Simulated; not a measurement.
Results of a calculation; reference values are marked as such.
All-electron atom: I4+ in [Kr] 4d9 5s2 5p1 6s1 (not the ground configuration). Level of theory: scalar-relativistic Kohn-Sham, PBE, spin-unpolarised, spherical densities, finite nucleus; Fermi nuclear charge, rms radius 4.75 fm (a radial shooting solver on a logarithmic mesh with Libxc functionals).

X-ray form factor f0, the Fourier transform of the density (f0(0) = 49):

| sin(theta)/lambda (1/angstrom) | f0 (electrons) |
|---|---|
| 0.05 | 48.296 |
| 0.1 | 46.489 |
| 0.15 | 44.162 |
| 0.2 | 41.690 |
| 0.25 | 39.190 |
| 0.3 | 36.706 |
| 0.4 | 32.038 |
| 0.5 | 28.068 |
| 0.6 | 24.839 |
| 0.8 | 20.235 |
| 1 | 17.284 |
| 1.25 | 14.528 |
| 1.5 | 12.080 |
| 2 | 8.216 |

Cost: the run behind this took 0.17 s of wall time on one thread (processor not recorded).
